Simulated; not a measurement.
Fr LXV, configuration [Ar] 3d5 (the NIST ground configuration). Method: Dirac Kohn-Sham, relativistic LDA (MacDonald-Vosko exchange, VWN5 correlation), spin-unpolarised, spherical densities, finite nucleus; open shells fill j = l - 1/2 first; Fermi nuclear charge, rms radius 5.6951 fm; computed with a radial shooting solver on a logarithmic mesh with Libxc functionals.

Normalised radial functions P(r) = r R(r) (large component), r in bohr:

r	3p1/2	3p3/2	3d3/2
0.001535	0.1168	0.0225	0.0006
0.001905	0.1456	0.0334	0.0009
0.002365	0.1826	0.0493	0.0015
0.002935	0.2302	0.0724	0.0025
0.003642	0.2916	0.1058	0.0042
0.004521	0.3706	0.1532	0.0069
0.00561	0.4714	0.2199	0.0116
0.006963	0.5986	0.3119	0.0194
0.008642	0.7556	0.4357	0.0327
0.01073	0.9433	0.5973	0.0548
0.01331	1.1568	0.7993	0.0914
0.01652	1.3811	1.0373	0.1508
0.0205	1.5859	1.2934	0.2454
0.02545	1.7208	1.5291	0.3911
0.03158	1.7140	1.6798	0.6070
0.0392	1.4820	1.6559	0.9102
0.04865	0.9542	1.3593	1.3067
0.06038	0.1165	0.7226	1.7768
0.07494	-0.9376	-0.2320	2.2589
0.093	-1.9817	-1.3390	2.6432
0.1154	-2.7034	-2.2926	2.7931
0.1433	-2.8454	-2.7578	2.6046
0.1778	-2.3779	-2.5654	2.0831
0.2207	-1.5574	-1.8579	1.3784
0.2739	-0.7715	-1.0203	0.7209
0.3399	-0.2739	-0.4051	0.2813
0.4218	-0.0649	-0.1088	0.0763
0.5236	-0.0094	-0.0182	0.0132

3p1/2: eigenvalue -8358.8 eV, 1 radial node at r = 0.0619 bohr, <r> = 0.144 bohr, 90 % of the charge inside 0.217 bohr. 3p3/2: eigenvalue -7630.6 eV, 1 radial node at r = 0.0714 bohr, <r> = 0.159 bohr, 90 % of the charge inside 0.237 bohr. 3d3/2: eigenvalue -7247.0 eV, 0 radial nodes, <r> = 0.136 bohr, 90 % of the charge inside 0.210 bohr.

Time and hardware: the run behind this took 0.07 s on one thread (processor not recorded).
